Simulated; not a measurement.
Trial structure: Hexafluorodisilane (intended: SMILES F[Si](F)(F)[Si](F)(F)F), every atom displaced at random, sigma 0.10 A.

```xyz
8

F      1.8763    -0.2303    -1.2768
Si     1.1892     0.0248     0.1358
F      1.7236     1.2695     0.6414
F      1.6396    -1.1957     0.9973
Si    -1.0360    -0.0555    -0.1570
F     -1.5223     1.1027    -1.0885
F     -1.8355    -1.3128    -0.6972
F     -2.0350     0.3971     1.4452
```
Charge 0, spin multiplicity 1.

Q: Where does a relaxation with PBE0/def2-TZVP, restricted take it?

A: After 9 energy evaluations the energy has fallen by 45.3 kcal/mol and the intended bonds are there. The end point (D3d): minimum.

Final geometry:
```xyz
8

F      1.8365    -0.2920    -1.2942
Si     1.1609    -0.0363     0.1046
F      1.7095     1.3240     0.6764
F      1.5943    -1.1922     1.0816
Si    -1.1608     0.0362    -0.1047
F     -1.5942     1.1918    -1.0820
F     -1.7093    -1.3248    -0.6751
F     -1.8369     0.2932     1.2936
```

Bonds are judged by distance (1.2 times the sum of covalent radii, 1.32 for bridging hydrogen, 1.5 where pieces are held stiffly; atoms across a flat four-ring of two O, N, S or halogen bridges, and doubly bridged s-block atoms, are not joined).
